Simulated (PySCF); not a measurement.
- GFN2-xTB structure
- NMR shieldings at PBE0/pcSseg-1/GIAO
- run in PySCF 2.14.0 with density-fitted response routines
- fast rotation and ring inversion assumed for equivalent nuclei, relativity neglected, in vacuum, one computed conformer

Referencing at the same level of theory: $^{1}$H (31.72 ppm) and $^{13}$C (186.93 ppm) vs TMS. Acid and N–H amide carbonyl carbons lie up to 10 ppm further downfield in solution (hydrogen bonding). Shifts are as computed. Against solution values, carbons near 30 ppm lie about +3 ppm off and those near 130 ppm about +5 ppm; carbons on Cl a further +6 ppm. Of 1309 compounds with measured shifts, 239 miss one by over three times the rms of a fit or turn the order of signals round; such compounds aren't used in these exercises. Carbons bonded to Cl come out too deshielded. OH and NH positions are gas-phase values without hydrogen bonding to other molecules.

**Question.** Order these molecules by the shift of their most shielded carbon, lowest δ first.
A. CC(=O)OC/C=C(/Cl)[SiH2][SiH3]
B. O=C(O)C#C[SiH2]N([SiH3])[SiH3]
C. N[SiH2]C(=O)O[SiH3]
D. C=C1[C@@H](Cl)[C@@H]1C#N

**Answer.** D (13.6 ppm, three-membered-ring carbon), A (23.3 ppm, methyl carbon α to a carbonyl), B (96.4 ppm, alkyne carbon), C (190.1 ppm, carbonyl carbon).

**Question.** How many $^{13}$C and $^{1}$H signals does each give (equivalence by symmetry and fast rotation, but not about amide C–N or C=N bonds)? `CC(=O)OC/C=C(/Cl)[SiH2][SiH3]`, `C=C1[C@@H](Cl)[C@@H]1C#N`, `N[SiH2]C(=O)O[SiH3]`, `O=C(O)C#C[SiH2]N([SiH3])[SiH3]`

**Answer.** CC(=O)OC/C=C(/Cl)[SiH2][SiH3]: 5 C, 5 H; C=C1[C@@H](Cl)[C@@H]1C#N: 5 C, 4 H; N[SiH2]C(=O)O[SiH3]: 1 C, 3 H; O=C(O)C#C[SiH2]N([SiH3])[SiH3]: 3 C, 3 H.

Timing: 4 timed runs behind this (PBE0/pcSseg-1 NMR shielding; inputs of 11 to 21 atoms) needed 13 to 87 s of wall time each, on one thread of Arm Neoverse N1 or Arm Neoverse V1. The hosts were shared, so the times are rough.
